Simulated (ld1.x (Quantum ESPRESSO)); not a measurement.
**Scattering properties, PAW potential for titanium**

Ti, PAW, made with ld1.x (Quantum ESPRESSO) 7.5 (LDA (PZ), scalar-relativistic). Core [Ne] 3s2, reference 3p6 3d2 4s1.5 4p0 (charge +0.5). Waves: 4s (bound): rcut 2.65, rcutus 2.95 bohr; 4s channel at 0.1 Ry: rcut 2.65, rcutus 2.95 bohr; 3p (bound): rcut 1.75, rcutus 1.95 bohr; 4p (bound, empty): rcut 1.75, rcutus 1.95 bohr; 3d (bound): rcut 1.70, rcutus 2.00 bohr; 3d channel at 2.7 Ry: rcut 1.70, rcutus 2.00 bohr. Local part: all-electron potential smoothed inside 1.50 bohr (lloc = -1). Core correction: Bessel-smoothed model core, default radius (core density twice the valence density). Augmentation charge: BG, radius 1.60 bohr.

The phase is arctan(r·u′/u) with u = r·R(r), unwrapped; energies in Ry, scanned from -5 to 5 Ry. A pole is an energy at which the radial function vanishes at the test radius. The pseudo phase is shifted by a multiple of π to meet the all-electron one at the reference energy, and phase errors are pseudo minus all-electron; the curves can meet again beyond the range given. Levels narrower than the energy grid can be missing from the lists of poles. n/a: not evaluated, since a narrow level or a reset projector energy made the automatic matching unsafe.

**Question.** For each channel, where are the poles, and over which energies does the pseudopotential scatter like the atom?

**Answer.**

```
channel  radius (bohr)  reference energy (Ry)  poles, all-electron             poles, pseudo  unbroken range about the reference energy with phases within 0.05 rad  phase error 1 Ry above the reference energy (rad)
      s           3.21                  -0.55                 0.62                      0.62                                                                    n/a                                                n/a
      p           3.21                  -0.30          -3.10, 1.33  -3.10, -1.92, 0.43, 2.95                                                           -1.6 to -0.1                                             -0.819
      d           3.21                  -0.58          -0.46, 2.55               -0.46, 2.55                                                              below 4.4                                             -0.004
```

Note: ghost state, extra bound levels that the all-electron valence spectrum of the same l lacks: s at -69.7 eV (p not tested). A true bound ghost makes a file unfit for plane-wave use. Its overlap operator is not positive definite in a basis up to 400 Ry (lowest eigenvalue p -6.92), so the file is unfit for use: the generalised eigenproblem breaks down once the basis is large enough, and its test numbers describe a broken file.

Phases in the p channel:

```tsv
E (Ry)	all-electron	pseudo
-5.00	1.420	4.562
-4.48	1.410	4.552
-3.96	1.396	4.539
-3.44	1.374	4.518
-2.92	-1.756	1.391
-2.40	-1.797	1.361
-1.88	-1.841	-2.290
-1.36	-1.915	-1.951
-0.84	-2.082	-2.106
-0.32	-2.744	-2.744
0.20	-4.199	-4.364
0.72	-4.567	-5.470
1.24	-4.697	-7.506
1.76	-4.778	-7.712
2.28	-4.855	-7.793
2.80	-4.968	-7.842
3.32	-5.252	-7.879
3.84	-6.591	-7.910
4.36	-7.476	-7.942
4.88	-7.669	-7.976
```

The run behind this took 1.9 s of wall time on one thread (processor not recorded).
